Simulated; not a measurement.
Am, 95 electrons, occupied as [Rn] 5f7 7s2 (the NIST ground configuration). All-electron calculation, scalar-relativistic Kohn-Sham, PBE, spin-unpolarised, spherical densities, finite nucleus; Fermi nuclear charge, rms radius 5.9048 fm. Program: a radial shooting solver on a logarithmic mesh with Libxc functionals.

Unscreened Slater integrals over Kohn-Sham orbitals (eV).

integral,value
"F0(5f,5f)",18.526
"F2(5f,5f)",8.9189
"F4(5f,5f)",5.7390
"F6(5f,5f)",4.1845
"F0(5f,7s)",7.6408
"G3(5f,7s)",0.48788
"F0(5f,6p)",15.463
"F2(5f,6p)",6.9370
"G2(5f,6p)",4.8992
"G4(5f,6p)",3.5339
"F0(5f,6s)",17.872
"G3(5f,6s)",5.7548
"F0(7s,7s)",6.0182
"F0(7s,6p)",7.4898
"G1(7s,6p)",0.68147
"F0(7s,6s)",7.6424
"G0(7s,6s)",0.25323
"F0(6p,6p)",14.052
"F2(6p,6p)",7.6462
"F0(6p,6s)",15.473
"G1(6p,6s)",9.4994
"F0(6s,6s)",17.640

Derived for the open shells (J is the average intra-shell exchange parameter used in DFT+U). 5f: F4/F2 = 0.643, F6/F2 = 0.469, J = (286 F2 + 195 F4 + 250 F6)/6435 = 0.7329 eV.

Run time: the calculation behind this needed 0.25 s of wall time on one thread (processor not recorded).
